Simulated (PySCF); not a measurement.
Caution: the unrestricted state is spin-contaminated.  The multiplicity is imposed and other spin states were not computed.

**[Mo(Cl)3] (charge 0, multiplicity 2)**

The numbers are results of PySCF 2.14.0 with BP86-D3(BJ)/def2-TZVP // BP86-D3(BJ)/def2-SVP, not measurements.

```
Item                                                                            Value
----------------------------------------------  -------------------------------------
highest occupied spin orbital                                                -5.47 eV
dipole moment                                                                  0.24 D
charge on the central atom (Mulliken)                                          0.88 e
spin population on the central atom (Mulliken)                                   0.96
total energy                                                             -39434.91 eV
cost                                            about 8 core-minutes (a rough figure)
```

```xyz
4

Mo    -0.0299     0.0137     0.0791
Cl    -0.6884     2.0944     0.6131
Cl    -1.5270    -1.5680    -0.4946
Cl     2.1505    -0.5097    -0.1257
```
Charge 0, spin multiplicity 2.
